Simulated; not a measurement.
# Nudged elastic band run: ClFH₆W

input.yaml

```yaml
crystal:
  periodic: [false, false, false]
  atoms:
    - { symbol: W, position_ang: [-0.463329, -0.469473, 0.304883] }
    - { symbol: F, position_ang: [0.166442, 0.152544, 1.994014] }
    - { symbol: H, position_ang: [1.038345, -0.114198, -0.249758] }
    - { symbol: H, position_ang: [-0.088303, 1.027442, -0.249174] }
    - { symbol: H, position_ang: [-1.779226, 0.233223, -0.491118] }
    - { symbol: H, position_ang: [0.21976, -1.794355, -0.493738] }
    - { symbol: H, position_ang: [-0.231536, -0.242493, -1.331634] }
    - { symbol: Cl, position_ang: [2.313294, 2.437211, 1.767777] }
    - { symbol: H, position_ang: [1.466554, 1.522398, 2.116546] }
basis:
  gaussian: { orbitals: def2-SVP }
hamiltonian:
  xc: pbe0
  dispersion: d4
neb:
  order_check: false
  images: 7
  f_tol: 0.05
  max_iterations: 51
  final_atoms:
    - { symbol: W, position_ang: [0.23320418, 0.24392214, -0.36734382] }
    - { symbol: F, position_ang: [0.20511957, 0.21742369, 2.29254474] }
    - { symbol: H, position_ang: [1.37759836, -0.66949352, 0.40474808] }
    - { symbol: H, position_ang: [-0.70559747, 1.36738838, 0.40496902] }
    - { symbol: H, position_ang: [-1.35727775, -0.14049522, 0.02876123] }
    - { symbol: H, position_ang: [-0.11584478, -1.35457672, 0.02915124] }
    - { symbol: H, position_ang: [0.34369187, 0.35683897, -2.07593319] }
    - { symbol: Cl, position_ang: [1.80088432, 1.84675401, 0.3807218] }
    - { symbol: H, position_ang: [0.86022271, 0.88453726, 2.2701789] }
  initial_path:
    images:
      - { positions_ang: [[-0.463329, -0.469473, 0.304883], [0.166442, 0.152544, 1.994014], [1.038345, -0.114198, -0.249758], [-0.088303, 1.027442, -0.249174], [-1.779226, 0.233223, -0.491118], [0.21976, -1.794355, -0.493738], [-0.231536, -0.242493, -1.331634], [2.313294, 2.437211, 1.767777], [1.466554, 1.522398, 2.116546]] }
      - { positions_ang: [[-0.3487796, -0.35321216, 0.23060921], [0.13066439, 0.12036458, 2.04736606], [1.20743968, -0.08727023, -0.19092861], [-0.06706725, 1.19943832, -0.19046249], [-1.76566614, 0.17432416, -0.36083448], [0.16309429, -1.77683788, -0.3628276], [-0.18049807, -0.18849992, -1.42670708], [2.17881803, 2.28935742, 1.52816313], [1.32399566, 1.37463471, 2.09341986]] }
      - { positions_ang: [[-0.23423021, -0.23695132, 0.15633541], [0.09488678, 0.08818517, 2.10071811], [1.37653436, -0.06034245, -0.13209922], [-0.04583149, 1.37143463, -0.13175098], [-1.75210627, 0.11542531, -0.23055095], [0.10642858, -1.75932077, -0.23191719], [-0.12946014, -0.13450683, -1.52178017], [2.04434207, 2.14150384, 1.28854927], [1.18143733, 1.22687142, 2.07029372]] }
      - { positions_ang: [[-0.11968081, -0.12069048, 0.08206162], [0.05910917, 0.05600575, 2.15407017], [1.54562904, -0.03341468, -0.07326983], [-0.02459574, 1.54343095, -0.07303947], [-1.73854641, 0.05652647, -0.10026743], [0.04976287, -1.74180365, -0.10100679], [-0.07842222, -0.08051375, -1.61685325], [1.9098661, 1.99365025, 1.0489354], [1.03887899, 1.07910813, 2.04716757]] }
      - { positions_ang: [[-0.00513141, -0.00442964, 0.00778783], [0.02333156, 0.02382634, 2.20742222], [1.71472372, -0.0064869, -0.01444044], [-0.00335998, 1.71542726, -0.01432796], [-1.72498654, -0.00237237, 0.0300161], [-0.00690284, -1.72428653, 0.02990362], [-0.02738429, -0.02652067, -1.71192633], [1.77539013, 1.84579667, 0.80932154], [0.89632066, 0.93134484, 2.02404143]] }
      - { positions_ang: [[0.05445248, 0.05765831, -0.08599508], [0.06877857, 0.07222568, 2.22870285], [1.63044238, -0.17223855, 0.09035669], [-0.17891935, 1.62841754, 0.09049628], [-1.63305934, -0.03690308, 0.02970238], [-0.03413833, -1.63185908, 0.02971552], [0.06538475, 0.06931924, -1.80292805], [1.78176368, 1.84603601, 0.7021716], [0.88729617, 0.91964294, 2.0855758]] }
      - { positions_ang: [[0.11403638, 0.11974625, -0.17977799], [0.11422557, 0.12062502, 2.24998348], [1.54616104, -0.33799021, 0.19515382], [-0.35447873, 1.54140782, 0.19532053], [-1.54113214, -0.0714338, 0.02938867], [-0.06137381, -1.53943163, 0.02952743], [0.15815379, 0.16515915, -1.89392976], [1.78813722, 1.84627534, 0.59502167], [0.87827168, 0.90794105, 2.14711016]] }
      - { positions_ang: [[0.17362028, 0.1818342, -0.27356091], [0.15967257, 0.16902435, 2.27126411], [1.4618797, -0.50374186, 0.29995095], [-0.5300381, 1.4543981, 0.30014477], [-1.44920495, -0.10596451, 0.02907495], [-0.0886093, -1.44700418, 0.02933934], [0.25092283, 0.26099906, -1.98493148], [1.79451077, 1.84651468, 0.48787173], [0.86924719, 0.89623916, 2.20864453]] }
      - { positions_ang: [[0.23320418, 0.24392214, -0.36734382], [0.20511957, 0.21742369, 2.29254474], [1.37759836, -0.66949352, 0.40474808], [-0.70559747, 1.36738838, 0.40496902], [-1.35727775, -0.14049522, 0.02876123], [-0.11584478, -1.35457672, 0.02915124], [0.34369187, 0.35683897, -2.07593319], [1.80088432, 1.84675401, 0.3807218], [0.86022271, 0.88453726, 2.2701789]] }
```

Command:

```bash
$ dft run input.yaml --threads 2 --pin off --max-ram 3072MiB --backend cpu --events-out ev --progress --plain --runs-dir out
```

Output, in part (warnings, iteration lines):

```
NEB end point (image 0): max|allowed force component| = 2.902e-2 eV/Å (the criterion of neb.relax_end_points is 1.000e-2)
NEB end point (image 8): max|allowed force component| = 1.293e-2 eV/Å (the criterion of neb.relax_end_points is 1.000e-2)
NEB iter   1: max|band force component| = 1.025e1 eV/Å  barrier→ = 6.2622 eV  barrier← = 6.2808 eV  Δτ_max = 0.2000 Å  (399 SCF iters)
NEB iter   2: max|band force component| = 5.444e0 eV/Å  barrier→ = 4.1698 eV  barrier← = 4.1885 eV  Δτ_max = 0.1991 Å  (295 SCF iters)
NEB iter   3: max|band force component| = 2.612e0 eV/Å  barrier→ = 3.6783 eV  barrier← = 3.6970 eV  Δτ_max = 0.2000 Å  (282 SCF iters)
NEB iter   4: max|band force component| = 3.592e0 eV/Å  barrier→ = 2.3155 eV  barrier← = 2.3341 eV  Δτ_max = 0.1009 Å  (279 SCF iters)
NEB iter   5: max|band force component| = 1.134e0 eV/Å  barrier→ = 1.6549 eV  barrier← = 1.6736 eV  Δτ_max = 0.2000 Å  (249 SCF iters)
NEB iter   6: max|band force component| = 1.120e0 eV/Å  barrier→ = 1.3754 eV  barrier← = 1.3940 eV  Δτ_max = 0.1997 Å  (259 SCF iters)
NEB iter   7: max|band force component| = 2.045e0 eV/Å  barrier→ = 1.6048 eV  barrier← = 1.6235 eV  Δτ_max = 0.1020 Å  (263 SCF iters)
NEB iter   8: max|band force component| = 1.215e0 eV/Å  barrier→ = 1.7173 eV  barrier← = 1.7360 eV  Δτ_max = 0.1006 Å  (260 SCF iters)
NEB iter   9: max|band force component| = 7.273e-1 eV/Å  barrier→ = 1.7117 eV  barrier← = 1.7304 eV  Δτ_max = 0.1010 Å  (245 SCF iters)
NEB iter  10: max|band force component| = 6.575e-1 eV/Å  barrier→ = 1.6203 eV  barrier← = 1.6390 eV  Δτ_max = 0.1007 Å  (240 SCF iters)
NEB iter  11: max|band force component| = 1.149e0 eV/Å  barrier→ = 1.5107 eV  barrier← = 1.5293 eV  Δτ_max = 0.0501 Å  (245 SCF iters)
NEB iter  12: max|band force component| = 1.007e0 eV/Å  barrier→ = 1.4597 eV  barrier← = 1.4784 eV  Δτ_max = 0.0506 Å  (245 SCF iters)
NEB iter  13: max|band force component| = 5.482e-1 eV/Å  barrier→ = 1.4030 eV  barrier← = 1.4217 eV  Δτ_max = 0.1028 Å  (244 SCF iters)
NEB iter  14: max|band force component| = 7.477e-1 eV/Å  barrier→ = 1.2907 eV  barrier← = 1.3093 eV  Δτ_max = 0.0505 Å  (249 SCF iters)
NEB iter  15: max|band force component| = 5.712e-1 eV/Å  barrier→ = 1.2303 eV  barrier← = 1.2490 eV  Δτ_max = 0.0505 Å  (243 SCF iters)
NEB iter  16: max|band force component| = 5.521e-1 eV/Å  barrier→ = 1.1722 eV  barrier← = 1.1908 eV  Δτ_max = 0.0250 Å  (244 SCF iters)
NEB iter  17: max|band force component| = 4.105e-1 eV/Å  barrier→ = 1.1514 eV  barrier← = 1.1701 eV  CI = image 6  Δτ_max = 0.0252 Å  (248 SCF iters)
NEB iter  18: max|band force component| = 3.532e-1 eV/Å  barrier→ = 1.1219 eV  barrier← = 1.1406 eV  CI = image 6  Δτ_max = 0.0506 Å  (248 SCF iters)
NEB iter  19: max|band force component| = 4.276e-1 eV/Å  barrier→ = 1.0561 eV  barrier← = 1.0748 eV  CI = image 6  Δτ_max = 0.0503 Å  (242 SCF iters)
NEB iter  20: max|band force component| = 4.964e-1 eV/Å  barrier→ = 0.9824 eV  barrier← = 1.0011 eV  CI = image 6  Δτ_max = 0.1008 Å  (243 SCF iters)
NEB iter  21: max|band force component| = 5.236e-1 eV/Å  barrier→ = 0.8279 eV  barrier← = 0.8466 eV  CI = image 6  Δτ_max = 0.1030 Å  (234 SCF iters)
NEB iter  22: max|band force component| = 7.695e-1 eV/Å  barrier→ = 0.7775 eV  barrier← = 0.7962 eV  CI = image 6  Δτ_max = 0.0502 Å  (243 SCF iters)
NEB iter  23: max|band force component| = 8.457e-1 eV/Å  barrier→ = 0.8027 eV  barrier← = 0.8214 eV  CI = image 6  Δτ_max = 0.1013 Å  (241 SCF iters)
NEB iter  24: max|band force component| = 7.573e-1 eV/Å  barrier→ = 0.8072 eV  barrier← = 0.8258 eV  CI = image 6  Δτ_max = 0.2000 Å  (235 SCF iters)
NEB iter  25: max|band force component| = 8.325e-1 eV/Å  barrier→ = 0.8192 eV  barrier← = 0.8379 eV  CI = image 6  Δτ_max = 0.2000 Å  (246 SCF iters)
NEB iter  26: max|band force component| = 8.484e-1 eV/Å  barrier→ = 0.9607 eV  barrier← = 0.9794 eV  CI = image 6  Δτ_max = 0.2000 Å  (241 SCF iters)
NEB iter  27: max|band force component| = 6.745e-1 eV/Å  barrier→ = 0.8752 eV  barrier← = 0.8939 eV  CI = image 6  Δτ_max = 0.2000 Å  (241 SCF iters)
NEB iter  28: max|band force component| = 7.915e-1 eV/Å  barrier→ = 0.8862 eV  barrier← = 0.9048 eV  CI = image 6  Δτ_max = 0.1020 Å  (241 SCF iters)
NEB iter  29: max|band force component| = 7.882e-1 eV/Å  barrier→ = 0.8627 eV  barrier← = 0.8813 eV  CI = image 6  Δτ_max = 0.1017 Å  (237 SCF iters)
NEB iter  30: max|band force component| = 9.152e-1 eV/Å  barrier→ = 0.8713 eV  barrier← = 0.8900 eV  CI = image 6  Δτ_max = 0.1981 Å  (235 SCF iters)
NEB iter  31: max|band force component| = 8.477e-1 eV/Å  barrier→ = 0.8598 eV  barrier← = 0.8785 eV  CI = image 6  Δτ_max = 0.2000 Å  (236 SCF iters)
NEB iter  32: max|band force component| = 9.089e-1 eV/Å  barrier→ = 0.8583 eV  barrier← = 0.8770 eV  CI = image 6  Δτ_max = 0.1912 Å  (235 SCF iters)
NEB iter  33: max|band force component| = 1.019e0 eV/Å  barrier→ = 0.8641 eV  barrier← = 0.8828 eV  CI = image 6  Δτ_max = 0.2000 Å  (234 SCF iters)
NEB iter  34: max|band force component| = 1.035e0 eV/Å  barrier→ = 0.8639 eV  barrier← = 0.8826 eV  CI = image 6  Δτ_max = 0.1998 Å  (237 SCF iters)
NEB iter  35: max|band force component| = 1.017e0 eV/Å  barrier→ = 0.8637 eV  barrier← = 0.8824 eV  CI = image 6  Δτ_max = 0.2000 Å  (236 SCF iters)
NEB iter  36: max|band force component| = 8.665e-1 eV/Å  barrier→ = 0.8638 eV  barrier← = 0.8825 eV  CI = image 6  Δτ_max = 0.1982 Å  (235 SCF iters)
NEB iter  37: max|band force component| = 8.011e-1 eV/Å  barrier→ = 0.8638 eV  barrier← = 0.8825 eV  CI = image 6  Δτ_max = 0.1964 Å  (238 SCF iters)
NEB iter  38: max|band force component| = 8.005e-1 eV/Å  barrier→ = 0.8638 eV  barrier← = 0.8825 eV  CI = image 6  Δτ_max = 0.2000 Å  (226 SCF iters)
NEB iter  39: max|band force component| = 1.214e0 eV/Å  barrier→ = 0.8638 eV  barrier← = 0.8825 eV  CI = image 6  Δτ_max = 0.1988 Å  (227 SCF iters)
NEB iter  40: max|band force component| = 7.096e0 eV/Å  barrier→ = 1.1019 eV  barrier← = 1.1206 eV  CI = image 3  Δτ_max = 0.1005 Å  (223 SCF iters)
NEB iter  41: max|band force component| = 4.018e0 eV/Å  barrier→ = 1.0677 eV  barrier← = 1.0864 eV  CI = image 6  Δτ_max = 0.2000 Å  (234 SCF iters)
NEB iter  42: max|band force component| = 7.249e0 eV/Å  barrier→ = 1.1846 eV  barrier← = 1.2032 eV  CI = image 3  Δτ_max = 0.2000 Å  (243 SCF iters)
NEB iter  43: max|band force component| = 6.044e0 eV/Å  barrier→ = 1.2462 eV  barrier← = 1.2649 eV  CI = image 6  Δτ_max = 0.2000 Å  (249 SCF iters)
NEB iter  44: max|band force component| = 2.287e0 eV/Å  barrier→ = 0.7127 eV  barrier← = 0.7314 eV  CI = image 6  Δτ_max = 0.2000 Å  (249 SCF iters)
NEB iter  45: max|band force component| = 5.981e0 eV/Å  barrier→ = 0.6796 eV  barrier← = 0.6983 eV  CI = image 3  Δτ_max = 0.1002 Å  (253 SCF iters)
NEB iter  46: max|band force component| = 5.917e0 eV/Å  barrier→ = 0.6617 eV  barrier← = 0.6804 eV  CI = image 6  Δτ_max = 0.2000 Å  (238 SCF iters)
NEB iter  47: max|band force component| = 1.743e0 eV/Å  barrier→ = 0.7018 eV  barrier← = 0.7205 eV  CI = image 6  Δτ_max = 0.2000 Å  (248 SCF iters)
NEB iter  48: max|band force component| = 1.245e0 eV/Å  barrier→ = 0.8302 eV  barrier← = 0.8488 eV  CI = image 6  Δτ_max = 0.1987 Å  (243 SCF iters)
NEB iter  49: max|band force component| = 1.320e0 eV/Å  barrier→ = 0.9286 eV  barrier← = 0.9473 eV  CI = image 6  Δτ_max = 0.1972 Å  (244 SCF iters)
NEB iter  50: max|band force component| = 1.109e0 eV/Å  barrier→ = 0.8467 eV  barrier← = 0.8654 eV  CI = image 6  Δτ_max = 0.1002 Å  (242 SCF iters)
NEB iter  51: max|band force component| = 9.385e-1 eV/Å  barrier→ = 0.7282 eV  barrier← = 0.7469 eV  CI = image 6  Δτ_max = 0.0500 Å  (233 SCF iters)
Error: NEB band did not converge after 51 iterations: max|band force component| = 9.39e-1 eV/Å (threshold 5.0e-2); raise `neb.max_iterations` in a new run, which can start from the last band evaluated (`neb.initial_path`, with `crystal.atoms` and `neb.final_atoms` set to its first and last images), …
```

It did not converge within its limit. The band didn't meet its force threshold, so its energies are provisional: the largest band force was still 0.94 eV/Å, and over the last iterations the top moved between 0.73 and 0.93 eV. Neighbouring images lie up to 3.7 Å apart, so the band is torn or far too coarse. Inner images lie below an end point, which means an intermediate or an end that isn't the lowest structure nearby. The orbitals stay closed-shell, which can raise the energy where a bond breaks towards radicals; this wasn't checked here.

Final band (atoms are numbered from 1 in the order of the input):

```json
{"image": "0", "path coordinate (Å)": "0.00", "energy (eV)": "0.00", "W1–F2 (Å)": "1.91", "Cl8–H9 (Å)": "1.29", "W1–Cl8 (Å)": "4.28"}
{"image": "1", "path coordinate (Å)": "3.66", "energy (eV)": "-1.04", "W1–F2 (Å)": "1.83", "Cl8–H9 (Å)": "1.29", "W1–Cl8 (Å)": "3.61"}
{"image": "2", "path coordinate (Å)": "7.32", "energy (eV)": "-0.36", "W1–F2 (Å)": "1.86", "Cl8–H9 (Å)": "1.28", "W1–Cl8 (Å)": "3.88"}
{"image": "3", "path coordinate (Å)": "10.81", "energy (eV)": "-0.41", "W1–F2 (Å)": "2.39", "Cl8–H9 (Å)": "1.89", "W1–Cl8 (Å)": "2.44"}
{"image": "4", "path coordinate (Å)": "14.20", "energy (eV)": "-0.66", "W1–F2 (Å)": "2.35", "Cl8–H9 (Å)": "2.80", "W1–Cl8 (Å)": "2.34"}
{"image": "5", "path coordinate (Å)": "17.60", "energy (eV)": "-0.45", "W1–F2 (Å)": "3.55", "Cl8–H9 (Å)": "4.37", "W1–Cl8 (Å)": "2.26"}
{"image": "6", "path coordinate (Å)": "21.00", "energy (eV)": "0.73", "W1–F2 (Å)": "2.85", "Cl8–H9 (Å)": "2.14", "W1–Cl8 (Å)": "2.46"}
{"image": "7", "path coordinate (Å)": "21.60", "energy (eV)": "0.18", "W1–F2 (Å)": "2.78", "Cl8–H9 (Å)": "2.26", "W1–Cl8 (Å)": "2.39"}
{"image": "8", "path coordinate (Å)": "22.19", "energy (eV)": "-0.02", "W1–F2 (Å)": "2.66", "Cl8–H9 (Å)": "2.32", "W1–Cl8 (Å)": "2.36"}
```

Run time: 14 min on 2 threads of Arm Neoverse V2, with other jobs on the host, peak memory 0.19 GiB.
